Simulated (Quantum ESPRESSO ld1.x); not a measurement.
Values are calculated unless marked as measured or tabulated.
All-electron atom: Cf2+ in [Rn] 5f10. Level of theory: Dirac Kohn-Sham, revPBE, spin-unpolarised, spherical densities, point nucleus; open shells are shared between the two j in proportion to 2j + 1 (ld1.x of Quantum ESPRESSO 7.5).

Spin-orbit splittings of the eigenvalues, e(l+1/2) - e(l-1/2), with zeta = 2 splitting/(2l+1) and mean radii in bohr:

shell	occ.	splitting (eV)	zeta (eV)	<r> j=l-1/2	<r> j=l+1/2
2p	6	5273	3515	0.04099	0.05209
3p	6	1235	823.6	0.1249	0.1448
3d	10	240.6	96.23	0.1244	0.1301
4p	6	332.2	221.5	0.2858	0.3240
4d	10	59.52	23.81	0.3182	0.3293
4f	14	16.31	4.660	0.3132	0.3185
5p	6	84.31	56.21	0.6090	0.6897
5d	10	12.50	5.002	0.7583	0.7862
5f	10	1.627	0.4647	1.164	1.207
6p	6	13.01	8.674	1.456	1.721

Cost: the run behind this took 1.6 s (wall time) on one thread (processor not recorded).
